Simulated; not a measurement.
# Molecular dynamics of H4NSn, charge -1

The input (input.yaml):

```yaml
crystal:
  periodic: [false, false, false]
  atoms:
    - { symbol: "N", position_ang: [-0.087717, -1.607942, 0.482589] }
    - { symbol: Sn, position_ang: [-0.106177, 0.262457, -0.15404] }
    - { symbol: H, position_ang: [0.761998, -1.708166, 1.046742] }
    - { symbol: H, position_ang: [-1.533372, 0.51792, -1.130569] }
    - { symbol: H, position_ang: [1.169649, 0.900179, -1.222636] }
    - { symbol: H, position_ang: [-0.204381, 1.635542, 0.977913] }
total_charge: -1
basis:
  gaussian: { orbitals: def2-SVP }
hamiltonian:
  xc: { name: BHLYP }
  dispersion: d4
md:
  timestep: 0.25
  n_steps: 150
  ensemble: nvt_nose_hoover
  temperature: 1000.0
  initial_velocities: maxwell_boltzmann
  seed: 470189
  nose_hoover: { tau: 50.0, chain_length: 5 }
scf:
  lower_state_search: "off"
```

Run as:

```bash
$ dft run input.yaml --threads 1 --pin off --max-ram 2048MiB --backend cpu --events-out ev --progress --plain --runs-dir out
```

It starts from a relaxed structure.

Output, in part (one step line in 3, the closing report, with atoms numbered from 0):

```
md step     0: t =     0.00 fs  T =  1000.0 K  F+E_penalty+E_count = -7380.55544658 eV  E_kin = 0.517040 eV  conserved = -7380.03840659 eV  (15 SCF iters)
md step     3: t =     0.75 fs  T =   978.9 K  F+E_penalty+E_count = -7380.54449236 eV  E_kin = 0.506108 eV  conserved = -7380.03838516 eV  (16 SCF iters)
md step     6: t =     1.50 fs  T =   921.1 K  F+E_penalty+E_count = -7380.51460754 eV  E_kin = 0.476271 eV  conserved = -7380.03834313 eV  (16 SCF iters)
md step     9: t =     2.25 fs  T =   837.7 K  F+E_penalty+E_count = -7380.47140227 eV  E_kin = 0.433135 eV  conserved = -7380.03829522 eV  (16 SCF iters)
md step    12: t =     3.00 fs  T =   741.2 K  F+E_penalty+E_count = -7380.42143058 eV  E_kin = 0.383256 eV  conserved = -7380.03825245 eV  (16 SCF iters)
md step    15: t =     3.75 fs  T =   643.2 K  F+E_penalty+E_count = -7380.37062247 eV  E_kin = 0.332564 eV  conserved = -7380.03822028 eV  (15 SCF iters)
md step    18: t =     4.50 fs  T =   552.3 K  F+E_penalty+E_count = -7380.32349080 eV  E_kin = 0.285577 eV  conserved = -7380.03819857 eV  (15 SCF iters)
md step    21: t =     5.25 fs  T =   474.6 K  F+E_penalty+E_count = -7380.28312454 eV  E_kin = 0.245384 eV  conserved = -7380.03818399 eV  (15 SCF iters)
md step    24: t =     6.00 fs  T =   414.0 K  F+E_penalty+E_count = -7380.25158925 eV  E_kin = 0.214049 eV  conserved = -7380.03817450 eV  (15 SCF iters)
md step    27: t =     6.75 fs  T =   373.0 K  F+E_penalty+E_count = -7380.23019037 eV  E_kin = 0.192876 eV  conserved = -7380.03817144 eV  (15 SCF iters)
md step    30: t =     7.50 fs  T =   352.5 K  F+E_penalty+E_count = -7380.21931035 eV  E_kin = 0.182249 eV  conserved = -7380.03817756 eV  (15 SCF iters)
md step    33: t =     8.25 fs  T =   350.5 K  F+E_penalty+E_count = -7380.21801832 eV  E_kin = 0.181244 eV  conserved = -7380.03819462 eV  (15 SCF iters)
md step    36: t =     9.00 fs  T =   362.6 K  F+E_penalty+E_count = -7380.22392070 eV  E_kin = 0.187485 eV  conserved = -7380.03821984 eV  (16 SCF iters)
md step    39: t =     9.75 fs  T =   382.0 K  F+E_penalty+E_count = -7380.23352858 eV  E_kin = 0.197501 eV  conserved = -7380.03824840 eV  (16 SCF iters)
md step    42: t =    10.50 fs  T =   401.2 K  F+E_penalty+E_count = -7380.24295645 eV  E_kin = 0.207419 eV  conserved = -7380.03827600 eV  (16 SCF iters)
md step    45: t =    11.25 fs  T =   413.1 K  F+E_penalty+E_count = -7380.24855076 eV  E_kin = 0.213586 eV  conserved = -7380.03830037 eV  (16 SCF iters)
md step    48: t =    12.00 fs  T =   411.8 K  F+E_penalty+E_count = -7380.24725635 eV  E_kin = 0.212937 eV  conserved = -7380.03831985 eV  (27 SCF iters)
md step    51: t =    12.75 fs  T =   393.2 K  F+E_penalty+E_count = -7380.23693417 eV  E_kin = 0.203312 eV  conserved = -7380.03832913 eV  (27 SCF iters)
md step    54: t =    13.50 fs  T =   356.1 K  F+E_penalty+E_count = -7380.21702221 eV  E_kin = 0.184121 eV  conserved = -7380.03832042 eV  (27 SCF iters)
md step    57: t =    14.25 fs  T =   304.5 K  F+E_penalty+E_count = -7380.18964522 eV  E_kin = 0.157460 eV  conserved = -7380.03828460 eV  (27 SCF iters)
md step    60: t =    15.00 fs  T =   249.7 K  F+E_penalty+E_count = -7380.16063573 eV  E_kin = 0.129129 eV  conserved = -7380.03822213 eV  (24 SCF iters)
md step    63: t =    15.75 fs  T =   209.5 K  F+E_penalty+E_count = -7380.13921679 eV  E_kin = 0.108328 eV  conserved = -7380.03815242 eV  (16 SCF iters)
md step    66: t =    16.50 fs  T =   202.9 K  F+E_penalty+E_count = -7380.13521896 eV  E_kin = 0.104901 eV  conserved = -7380.03811068 eV  (16 SCF iters)
md step    69: t =    17.25 fs  T =   241.0 K  F+E_penalty+E_count = -7380.15434117 eV  E_kin = 0.124620 eV  conserved = -7380.03812693 eV  (15 SCF iters)
md step    72: t =    18.00 fs  T =   319.7 K  F+E_penalty+E_count = -7380.19427231 eV  E_kin = 0.165311 eV  conserved = -7380.03820012 eV  (14 SCF iters)
md step    75: t =    18.75 fs  T =   419.6 K  F+E_penalty+E_count = -7380.24484576 eV  E_kin = 0.216958 eV  conserved = -7380.03829599 eV  (16 SCF iters)
md step    78: t =    19.50 fs  T =   514.7 K  F+E_penalty+E_count = -7380.29252269 eV  E_kin = 0.266115 eV  conserved = -7380.03837151 eV  (24 SCF iters)
md step    81: t =    20.25 fs  T =   583.3 K  F+E_penalty+E_count = -7380.32612042 eV  E_kin = 0.301584 eV  conserved = -7380.03840237 eV  (24 SCF iters)
md step    84: t =    21.00 fs  T =   614.9 K  F+E_penalty+E_count = -7380.34030419 eV  E_kin = 0.317928 eV  conserved = -7380.03838904 eV  (24 SCF iters)
md step    87: t =    21.75 fs  T =   610.5 K  F+E_penalty+E_count = -7380.33573348 eV  E_kin = 0.315658 eV  conserved = -7380.03834880 eV  (24 SCF iters)
md step    90: t =    22.50 fs  T =   578.8 K  F+E_penalty+E_count = -7380.31700897 eV  E_kin = 0.299241 eV  conserved = -7380.03829994 eV  (24 SCF iters)
md step    93: t =    23.25 fs  T =   531.2 K  F+E_penalty+E_count = -7380.29020264 eV  E_kin = 0.274651 eV  conserved = -7380.03825475 eV  (16 SCF iters)
md step    96: t =    24.00 fs  T =   478.9 K  F+E_penalty+E_count = -7380.26110913 eV  E_kin = 0.247634 eV  conserved = -7380.03821862 eV  (16 SCF iters)
md step    99: t =    24.75 fs  T =   431.1 K  F+E_penalty+E_count = -7380.23446077 eV  E_kin = 0.222913 eV  conserved = -7380.03819212 eV  (16 SCF iters)
md step   102: t =    25.50 fs  T =   394.6 K  F+E_penalty+E_count = -7380.21376575 eV  E_kin = 0.204023 eV  conserved = -7380.03817546 eV  (16 SCF iters)
md step   105: t =    26.25 fs  T =   373.8 K  F+E_penalty+E_count = -7380.20126178 eV  E_kin = 0.193252 eV  conserved = -7380.03816953 eV  (16 SCF iters)
md step   108: t =    27.00 fs  T =   370.3 K  F+E_penalty+E_count = -7380.19775524 eV  E_kin = 0.191478 eV  conserved = -7380.03817399 eV  (16 SCF iters)
md step   111: t =    27.75 fs  T =   383.2 K  F+E_penalty+E_count = -7380.20257005 eV  E_kin = 0.198106 eV  conserved = -7380.03818643 eV  (16 SCF iters)
md step   114: t =    28.50 fs  T =   409.0 K  F+E_penalty+E_count = -7380.21396340 eV  E_kin = 0.211475 eV  conserved = -7380.03820032 eV  (16 SCF iters)
md step   117: t =    29.25 fs  T =   444.3 K  F+E_penalty+E_count = -7380.22999840 eV  E_kin = 0.229717 eV  conserved = -7380.03820941 eV  (16 SCF iters)
md step   120: t =    30.00 fs  T =   486.6 K  F+E_penalty+E_count = -7380.24937081 eV  E_kin = 0.251581 eV  conserved = -7380.03821214 eV  (16 SCF iters)
md step   123: t =    30.75 fs  T =   535.1 K  F+E_penalty+E_count = -7380.27164299 eV  E_kin = 0.276668 eV  conserved = -7380.03821238 eV  (15 SCF iters)
md step   126: t =    31.50 fs  T =   589.8 K  F+E_penalty+E_count = -7380.29673546 eV  E_kin = 0.304934 eV  conserved = -7380.03821738 eV  (16 SCF iters)
md step   129: t =    32.25 fs  T =   649.3 K  F+E_penalty+E_count = -7380.32395978 eV  E_kin = 0.335725 eV  conserved = -7380.03823399 eV  (16 SCF iters)
md step   132: t =    33.00 fs  T =   709.5 K  F+E_penalty+E_count = -7380.35110948 eV  E_kin = 0.366855 eV  conserved = -7380.03826462 eV  (23 SCF iters)
md step   135: t =    33.75 fs  T =   762.6 K  F+E_penalty+E_count = -7380.37418441 eV  E_kin = 0.394315 eV  conserved = -7380.03830368 eV  (23 SCF iters)
md step   138: t =    34.50 fs  T =   798.9 K  F+E_penalty+E_count = -7380.38819349 eV  E_kin = 0.413056 eV  conserved = -7380.03833756 eV  (23 SCF iters)
md step   141: t =    35.25 fs  T =   810.1 K  F+E_penalty+E_count = -7380.38904694 eV  E_kin = 0.418877 eV  conserved = -7380.03834850 eV  (22 SCF iters)
md step   144: t =    36.00 fs  T =   794.5 K  F+E_penalty+E_count = -7380.37589626 eV  E_kin = 0.410778 eV  conserved = -7380.03832373 eV  (22 SCF iters)
md step   147: t =    36.75 fs  T =   759.3 K  F+E_penalty+E_count = -7380.35270218 eV  E_kin = 0.392565 eV  conserved = -7380.03826620 eV  (23 SCF iters)
md step   150: t =    37.50 fs  T =   720.2 K  F+E_penalty+E_count = -7380.32770528 eV  E_kin = 0.372381 eV  conserved = -7380.03819844 eV  (23 SCF iters)
Total energy: -7380.32785984 eV, -271.2220462834 hartree
Atom 0 at    -0.080176    -1.584056     0.486005 Å, force    -0.409730    -0.556871    -0.083805 eV/Å
Atom 1 at    -0.109788     0.259147    -0.151943 Å, force     0.751640    -0.512525    -1.525816 eV/Å
Atom 2 at     0.783696    -1.749489     0.996432 Å, force     0.209883     0.134773     0.122071 eV/Å
Atom 3 at    -1.408293     0.573724    -1.268134 Å, force    -0.255464    -0.107455     0.165087 eV/Å
Atom 4 at     1.182395     1.013140    -1.191493 Å, force     0.014478    -0.370849    -0.031511 eV/Å
Atom 5 at    -0.043428     1.565985     0.840253 Å, force    -0.310807     1.412928     1.353975 eV/Å
Dipole moment:     0.054573     0.515401     0.047490 e Å
```

All steps were run. The conserved energy stayed within 0.05 meV per atom of its start (net change 0.035 meV per atom), so the integration is sound. The mean temperature of the second half is 43 % below the set value. A run of 0.037 ps of so small a system gives no equilibrium averages. Limits of this set-up: an anion without diffuse functions, the dipole of an ion depends on the origin.

The same pairs are bonded in the first frame and the last. Pairs count as bonded within 1.25 times the sum of covalent radii (0.12 Å more for H–H).

Last frame:

```xyz
6
Properties=species:S:1:pos:R:3
N -0.080 -1.584 0.486
Sn -0.110 0.259 -0.152
H 0.784 -1.750 0.996
H -1.408 0.574 -1.268
H 1.182 1.013 -1.192
H -0.043 1.566 0.840
```

Time of the run: 3.4 min on 1 thread of Arm Neoverse V2, with other jobs on the host, peak memory 0.22 GiB.
